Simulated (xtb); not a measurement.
xtb input (GFN1-xTB):

```bash
xtb mol.xyz --gfn 1 --sp --chrg 1 --uhf 0
```
mol.xyz:
```
4

C     -1.67323436    -0.00554951    -0.04317373
I      0.27297455     0.00090536     0.00704344
H     -2.21653840     0.93356701    -0.08444468
H     -2.21170666    -0.94825390    -0.02981539
```

Output:

```
-----------------------------------------------------------
     |                   =====================                   |
     |                           x T B                           |
     |                   =====================                   |
     |                         S. Grimme                         |
     |          Mulliken Center for Theoretical Chemistry        |
     |                    University of Bonn                     |
      -----------------------------------------------------------

   xtb is free software: you can redistribute it and/or modify it under
   the terms of the GNU Lesser General Public License as published by
   the Free Software Foundation, either version 3 of the License, or
   (at your option) any later version.

   xtb is distributed in the hope that it will be useful,
   but WITHOUT ANY WARRANTY; without even the implied warranty of
   MERCHANTABILITY or FITNESS FOR A PARTICULAR PURPOSE.  See the
   GNU Lesser General Public License for more details.

   Cite this work as:
   * C. Bannwarth, E. Caldeweyher, S. Ehlert, A. Hansen, P. Pracht,
     J. Seibert, S. Spicher, S. Grimme, WIREs Comput. Mol. Sci., 2020, 11,
     e01493. DOI: 10.1002/wcms.1493

   for GFN2-xTB:
   * C. Bannwarth, S. Ehlert and S. Grimme., J. Chem. Theory Comput., 2019,
     15, 1652-1671. DOI: 10.1021/acs.jctc.8b01176
   for GFN1-xTB:
   * S. Grimme, C. Bannwarth, P. Shushkov, J. Chem. Theory Comput., 2017,
     13, 1989-2009. DOI: 10.1021/acs.jctc.7b00118
   for GFN0-xTB:
   * P. Pracht, E. Caldeweyher, S. Ehlert, S. Grimme, ChemRxiv, 2019, preprint.
     DOI: 10.26434/chemrxiv.8326202.v1
   for GFN-FF:
   * S. Spicher and S. Grimme, Angew. Chem. Int. Ed., 2020, 59, 15665-15673.
     DOI: 10.1002/anie.202004239

   for ALPB and GBSA implicit solvation:
   * S. Ehlert, M. Stahn, S. Spicher, S. Grimme, J. Chem. Theory Comput.,
     2021, 17, 4250-4261. DOI: 10.1021/acs.jctc.1c00471

   for ddCOSMO and CPCM-X implicit solvation:
   * M. Stahn, S. Ehlert, S. Grimme, J. Phys. Chem. A,
     2023, XX, XXXX-XXXX. DOI: 10.1021/acs.jpca.3c04382

   for DFT-D4:
   * E. Caldeweyher, C. Bannwarth and S. Grimme, J. Chem. Phys., 2017,
     147, 034112. DOI: 10.1063/1.4993215
   * E. Caldeweyher, S. Ehlert, A. Hansen, H. Neugebauer, S. Spicher,
     C. Bannwarth and S. Grimme, J. Chem. Phys., 2019, 150, 154122.
     DOI: 10.1063/1.5090222
   * E. Caldeweyher, J.-M. Mewes, S. Ehlert and S. Grimme, Phys. Chem. Chem. Phys.
     2020, 22, 8499-8512. DOI: 10.1039/D0CP00502A

   for sTDA-xTB:
   * S. Grimme and C. Bannwarth, J. Chem. Phys., 2016, 145, 054103.
     DOI: 10.1063/1.4959605

   in the mass-spec context:
   * V. Asgeirsson, C. Bauer and S. Grimme, Chem. Sci., 2017, 8, 4879.
     DOI: 10.1039/c7sc00601b
   * J. Koopman and S. Grimme, ACS Omega 2019, 4, 12, 15120-15133.
     DOI: 10.1021/acsomega.9b02011

   for metadynamics refer to:
   * S. Grimme, J. Chem. Theory Comput., 2019, 155, 2847-2862
     DOI: 10.1021/acs.jctc.9b00143

   for SPH calculations refer to:
   * S. Spicher and S. Grimme, J. Chem. Theory Comput., 2021, 17, 1701-1714
     DOI: 10.1021/acs.jctc.0c01306

   for ONIOM refer to:
   * C. Plett, A. Katbashev, S. Ehlert, S. Grimme, M. Bursch,
     Phys. Chem. Chem. Phys., 2023, 25, 17860-17868. DOI: 10.1039/D3CP02178E

   for DIPRO refer to:
   * J. Kohn, N. Gildemeister, S. Grimme, D. Fazzi, A. Hansen,
     J. Chem. Phys., 2023, just accepted.

   for PTB refer to:
   * S. Grimme, M. Mueller, A. Hansen, J. Chem. Phys., 2023, 158, 124111.
     DOI: 10.1063/5.0137838

   with help from (in alphabetical order)
   P. Atkinson, C. Bannwarth, F. Bohle, G. Brandenburg, E. Caldeweyher
   M. Checinski, S. Dohm, S. Ehlert, S. Ehrlich, I. Gerasimov, C. Hölzer
   A. Katbashev, J. Kohn, J. Koopman, C. Lavigne, S. Lehtola, F. März, M. Müller,
   F. Musil, H. Neugebauer, J. Pisarek, C. Plett, P. Pracht, F. Pultar,
   J. Seibert, P. Shushkov, S. Spicher, M. Stahn, M. Steiner, T. Strunk,
   J. Stückrath, T. Rose, and J. Unsleber

   ID    Z sym.   atoms
    1    6 C      1
    2   53 I      2
    3    1 H      3, 4

           -------------------------------------------------
          |                Calculation Setup                |
           -------------------------------------------------

           -------------------------------------------------
          |                 G F N 1 - x T B                 |
           -------------------------------------------------

        Reference                      10.1021/acs.jctc.7b00118
      * Hamiltonian:
        H0-scaling (s, p, d)           1.850000    2.250000    2.000000
        zeta-weighting                 0.000000
      * Dispersion:
        s8                             2.400000
        a1                             0.630000
        a2                             5.000000
        s9                             0.000000
      * Repulsion:
        kExp                           1.500000
        rExp                           1.000000
      * Coulomb:
        alpha                          2.000000
        third order                    atomic
        anisotropic                    false
      * Halogen bond correction:
        rad-scale                      1.300000
        damping                        0.440000

          ...................................................
          :                      SETUP                      :
          :.................................................:
          :  # basis functions                  18          :
          :  # atomic orbitals                  17          :
          :  # shells                            9          :
          :  # electrons                        12          :
          :  # halogen bonds                     0          :
          :  max. iterations                   250          :
          :  Hamiltonian                  GFN1-xTB          :
          :  restarted?                      false          :
          :  GBSA solvation                  false          :
          :  PC potential                    false          :
          :  electronic temp.          300.0000000     K    :
          :  accuracy                    1.0000000          :
          :  -> integral cutoff          0.2500000E+02      :
          :  -> integral neglect         0.1000000E-07      :
          :  -> SCF convergence          0.1000000E-05 Eh   :
          :  -> wf. convergence          0.2000000E-04 e    :
          :  Broyden damping             0.4000000          :
          :  net charge                          1          :
          :  unpaired electrons                  0          :
          ...................................................

 iter      E             dE          RMSdq      gap      omega  full diag
   1     -6.4284771 -0.642848E+01  0.615E+00    3.31       0.0  T
   2     -6.4231839  0.529321E-02  0.903E+00    1.03       1.0  T
   3     -6.6007169 -0.177533E+00  0.307E+00    1.91       1.0  T
   4     -6.5532845  0.474324E-01  0.355E+00    1.41       1.0  T
   5     -6.5994316 -0.461471E-01  0.597E-01    2.05       1.0  T
   6     -6.6009442 -0.151266E-02  0.844E-02    1.96       1.0  T
   7     -6.6009744 -0.301746E-04  0.660E-03    1.94       7.6  T
   8     -6.6009746 -0.171111E-06  0.183E-03    1.94      27.3  T
   9     -6.6009746 -0.134571E-07  0.677E-05    1.94     738.4  T
  10     -6.6009746 -0.141132E-10  0.322E-05    1.94    1552.2  T

   *** convergence criteria satisfied after 10 iterations ***

         #    Occupation            Energy/Eh            Energy/eV
      -------------------------------------------------------------
         1        2.0000           -1.2202732             -33.2053
         2        2.0000           -0.9274226             -25.2365
         3        2.0000           -0.8420665             -22.9138
         4        2.0000           -0.8229402             -22.3933
         5        2.0000           -0.7826132             -21.2960
         6        2.0000           -0.7382793             -20.0896 (HOMO)
         7                         -0.6669178             -18.1478 (LUMO)
         8                         -0.5283151             -14.3762
         9                         -0.3923314             -10.6759
        10                         -0.3901502             -10.6165
        11                         -0.3766287             -10.2486
       ...                                ...                  ...
        17                          0.1366716               3.7190
      -------------------------------------------------------------
                  HL-Gap            0.0713615 Eh            1.9418 eV
             Fermi-level           -0.7025985 Eh          -19.1187 eV

 SCC (total)                   0 d,  0 h,  0 min,  0.002 sec
 SCC setup                      ...        0 min,  0.000 sec (  3.107%)
 Dispersion                     ...        0 min,  0.000 sec (  1.403%)
 classical contributions        ...        0 min,  0.000 sec (  0.887%)
 integral evaluation            ...        0 min,  0.001 sec ( 25.118%)
 iterations                     ...        0 min,  0.001 sec ( 37.277%)
 molecular gradient             ...        0 min,  0.001 sec ( 28.711%)
 printout                       ...        0 min,  0.000 sec (  3.228%)

         :::::::::::::::::::::::::::::::::::::::::::::::::::::
         ::                     SUMMARY                     ::
         :::::::::::::::::::::::::::::::::::::::::::::::::::::
         :: total energy              -6.540962037247 Eh    ::
         :: gradient norm              0.044409916440 Eh/a0 ::
         :: HOMO-LUMO gap              1.941845365272 eV    ::
         ::.................................................::
         :: SCC energy                -6.600974581121 Eh    ::
         :: -> electrostatic           0.159992818912 Eh    ::
         :: repulsion energy           0.060817863042 Eh    ::
         :: dispersion energy         -0.000805319169 Eh    ::
         :: halogen bond corr.         0.000000000000 Eh    ::
         :: add. restraining           0.000000000000 Eh    ::
         :: total charge               1.000000000000 e     ::
         :::::::::::::::::::::::::::::::::::::::::::::::::::::

           -------------------------------------------------
          |                Property Printout                |
           -------------------------------------------------

    * Orbital Energies and Occupations

         #    Occupation            Energy/Eh            Energy/eV
      -------------------------------------------------------------
         1        2.0000           -1.2202732             -33.2053
         2        2.0000           -0.9274226             -25.2365
         3        2.0000           -0.8420665             -22.9138
         4        2.0000           -0.8229402             -22.3933
         5        2.0000           -0.7826132             -21.2960
         6        2.0000           -0.7382793             -20.0896 (HOMO)
         7                         -0.6669178             -18.1478 (LUMO)
         8                         -0.5283151             -14.3762
         9                         -0.3923314             -10.6759
        10                         -0.3901502             -10.6165
        11                         -0.3766287             -10.2486
        12                         -0.3714643             -10.1081
        13                         -0.3255883              -8.8597
        14                         -0.3175704              -8.6415
        15                          0.0052152               0.1419
        16                          0.0833492               2.2680
        17                          0.1366716               3.7190
      -------------------------------------------------------------
                  HL-Gap            0.0713615 Eh            1.9418 eV
Note: The following floating-point exceptions are signalling: IEEE_DENORMAL
normal termination of xtb
             Fermi-level           -0.7025985 Eh          -19.1187 eV

  Mulliken/CM5 charges         n(s)   n(p)   n(d)
     1C     0.22862  0.09822   1.161  2.611  0.000
     2I     0.45706  0.48601   1.982  4.557  0.004
     3H     0.15716  0.20789   0.843  0.000  0.000
     4H     0.15716  0.20789   0.843  0.000  0.000

Wiberg/Mayer (AO) data.
largest (>0.10) Wiberg bond orders for each atom

 ---------------------------------------------------------------------------
     #   Z sym  total        # sym  WBO       # sym  WBO       # sym  WBO
 ---------------------------------------------------------------------------
     1   6 C    3.713 --     2 I    1.779     3 H    0.967     4 H    0.967
     2  53 I    1.797 --     1 C    1.779
     3   1 H    0.979 --     1 C    0.967
     4   1 H    0.979 --     1 C    0.967
 ---------------------------------------------------------------------------

Topologies differ in total number of bonds
Writing topology from bond orders to xtbtopo.mol

 dipole moment from electron density (au)
     X       Y       Z
  -1.5604  -0.0052  -0.0403  total (Debye):    3.967

           -------------------------------------------------
          | TOTAL ENERGY               -6.540962037247 Eh   |
          | GRADIENT NORM               0.044409916440 Eh/α |
          | HOMO-LUMO GAP               1.941845365272 eV   |
           -------------------------------------------------

------------------------------------------------------------------------
------------------------------------------------------------------------
 total:
 SCF:
```
